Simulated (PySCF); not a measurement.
An unknown gives this computed stick spectrum. Level of theory: TDDFT CAM-B3LYP/def2-SVPD, vertical, gas phase, core orbitals frozen in the response (PySCF 2.14.0, density-fitted response routines). Geometries: GFN2-xTB, one conformer each.

```json
{"state": "S1", "λ (nm)": "208.4", "f": "0.082"}
{"state": "S2", "λ (nm)": "188.2", "f": "0.028"}
{"state": "S3", "λ (nm)": "183.9", "f": "0.046"}
{"state": "S4", "λ (nm)": "180.1", "f": "0.045"}
{"state": "S5", "λ (nm)": "171.7", "f": "0.021"}
{"state": "S6", "λ (nm)": "170.9", "f": "0.030"}
{"state": "S7", "λ (nm)": "165.3", "f": "0.016"}
{"state": "S8", "λ (nm)": "163.1", "f": "0.040"}
```

Triplets computed (Tamm–Dancoff): 5.25, 5.89, 6.15 eV.

Orbital energies (eV): HOMO-3 -10.54, HOMO-2 -9.85, HOMO-1 -9.69, HOMO -8.98, LUMO 0.12, LUMO+1 0.72, LUMO+2 1.14.

**Question.** Which structure fits? All have the formula CH12OSi4.
A. `O[SiH2]C([SiH3])([SiH3])[SiH3]`
B. `C[Si@@H]([SiH3])[SiH2]O[SiH3]`
C. `C[Si@H](O)[SiH]([SiH3])[SiH3]`

**Answer.** B. Its S1, at 5.95 eV, is the lowest among the candidates; the nearest of the others has S1 at 6.45 eV. S1 is HOMO→LUMO (92%). Löwdin shares by element: HOMO silicon 52% or more, oxygen 19% (atoms not listed hold the other 29%); LUMO silicon 53% or more, hydrogen 7% or more (atoms not listed hold the other 40%). At the same level the other candidates give, for their lowest levels:
- `C[Si@H](O)[SiH]([SiH3])[SiH3]`: 192 nm (f 0.105); 185 nm (f 0.010); 183 nm (f 0.067); 179 nm (f 0.005); 176 nm (f 0.023); T1 5.70 eV; HOMO -9.12, LUMO 0.44 eV
- `O[SiH2]C([SiH3])([SiH3])[SiH3]`: 174 nm (f 0.001); 168 nm (f 0.017); 162 nm (f 0.001); 161 nm (f 0.011); 156 nm (f 0.026); T1 6.81 eV; HOMO -9.94, LUMO 0.49 eV

The values belong to the conformer `[CH3:1][Si@@H:2]([SiH3:3])[SiH2:4][O:5][SiH3:6]`: C1–Si2–Si4–O5 -174°, Si2–Si4–O5–Si6 35°.

Without π bonds the low states are Rydberg-like; a valence basis with one diffuse set may place them up to an eV too high.

Time and hardware: 3 timed runs behind this (TDDFT CAM-B3LYP/def2-SVPD; inputs of 18 atoms) needed 60 s to 1.8 min of wall time each, on one thread of Arm Neoverse N1 or Arm Neoverse V1. The hosts were shared with other jobs.
